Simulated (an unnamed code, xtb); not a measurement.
**Two isomers of C3H4FNSSi**

We compare I, `Fc1ncc([SiH3])s1`, a singlet, with II, `Fc1ncsc1[SiH3]`, a singlet. Both are isolated molecules in the gas phase, relaxed with B3LYP/def2-SVP.

I (Å):

| atom | x (Å) | y (Å) | z (Å) |
| --- | --- | --- | --- |
| C | -2.6860 | -0.5414 | -0.6032 |
| C | -1.4143 | 1.1520 | -0.1237 |
| C | -0.6667 | 0.6959 | -1.1874 |
| F | -3.6824 | -1.4007 | -0.5456 |
| N | -2.5495 | 0.4510 | 0.1997 |
| S | -1.4582 | -0.7305 | -1.8310 |
| Si | 0.9192 | 1.4290 | -1.8667 |
| H | -1.1537 | 2.0319 | 0.4686 |
| H | 2.0388 | 0.4479 | -1.7851 |
| H | 0.7527 | 1.8323 | -3.2923 |
| H | 1.2313 | 2.6243 | -1.0350 |

II (Å):

```xyz
11

C    -1.7399    1.3844   -1.3296
C    -2.4910    0.6509    0.5711
C    -0.6273    0.6234   -1.0339
F    -1.8569    2.1044   -2.4379
N    -2.7693    1.4054   -0.4530
S    -0.9402   -0.1274    0.5079
Si    0.9401    0.3958   -2.0378
H    -3.1622    0.5000    1.4198
H     0.8090    1.1907   -3.2867
H     1.1358   -1.0447   -2.3691
H     2.1241    0.8615   -1.2601
```

Runs give these differences E(II) − E(I): GFN2-xTB −1.67 kcal/mol; HF/STO-3G +1.22 kcal/mol (at GFN2-xTB geometries); r2SCAN-D4/def2-SVP −2.03 kcal/mol (at GFN2-xTB geometries).

Problem. Estimate which is lower in electronic energy at CCSD(T)/def2-SVP + ΔMP2/def2-TZVPP, and by roughly how much.

Solution. The CCSD(T)/def2-SVP + ΔMP2/def2-TZVPP calculation puts structure II lower, by 1.80 kcal/mol.

The same difference at several levels:

```tsv
level	geometry	E(II) − E(I) (kcal/mol)	departure from the last row (kcal/mol)	job, with rough time for the two
GFN2-xTB	GFN2-xTB	−1.67	+0.12	optimisation
HF/STO-3G	GFN2-xTB	+1.22	+3.01	single point, 0.42 s
r2SCAN-D4/def2-SVP	GFN2-xTB	−2.03	−0.23	single point, 2.9 s
B3LYP/def2-SVP	B3LYP/def2-SVP	−1.89	−0.10	optimisation, 30 s
HF/def2-SVP	B3LYP/def2-SVP	−1.61	+0.19	part of the CCSD(T) run
MP2/def2-SVP	B3LYP/def2-SVP	−2.21	−0.41	part of the CCSD(T) run
CCSD(T)/def2-SVP	B3LYP/def2-SVP	−1.86	−0.06	single point
CCSD(T)/def2-SVP + ΔMP2/def2-TZVPP	B3LYP/def2-SVP	−1.80		single point, 39 s
```

As drawn, both hold the same kinds of bond in the same numbers.

HF/STO-3G puts the two in the other order. The largest departure from CCSD(T)/def2-SVP + ΔMP2/def2-TZVPP is that of HF/STO-3G, 3.01 kcal/mol. The last row adds to CCSD(T) the change of the MP2 difference between the two basis sets, here +0.06 kcal/mol.

With thermal terms from frequencies at re-optimised GFN2-xTB minima (ideal gas, soft modes damped towards free rotors, one conformer each, 298.15 K, 1 atm): the zero-point term adds −0.06 kcal/mol; ΔH is −1.85 and ΔG −1.86 kcal/mol.

The correlated steps freeze 15 core orbitals. Run with the unnamed code, xtb 6.7.1; the last row on 2 threads of Intel(R) Xeon(R) 6975P-C (Granite Rapids) on a shared host.
